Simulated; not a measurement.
Results at the PBE0-D4/def2-TZVP geometry: HOMO energy (PBE0/def2-TZVPP) -6.93 eV; HOMO energy (B3LYP/def2-TZVPP) -6.74 eV; size of the dipole moment (PBE/def2-TZVPP) 0.93 D.

Each molecule was computed in one conformer, which needn't be the lowest.

Q: Which molecule gave them?
A. `OC[SiH]1BO1`
B. `F[C@H]1O[C@@H]1Cl`
C. `OP[SiH2][SeH]`
D. `B[SiH](O)C=O`

A: A. The others give `F[C@H]1O[C@@H]1Cl`: -8.71, -8.48, 0.89; `OP[SiH2][SeH]`: -6.87, -6.66, 1.23; `B[SiH](O)C=O`: -7.25, -7.05, 1.53.

B3LYP here is the variant with VWN-RPA as its local correlation; programs differ in this.

Wall times of runs on species here: PBE0-D4/def2-TZVP vibrational analysis (2 runs), 95 s to 2.2 min each. They ran on 2 to 4 threads of Arm Neoverse V1 or Intel Xeon Platinum 8375C. Shared hosts; development build.
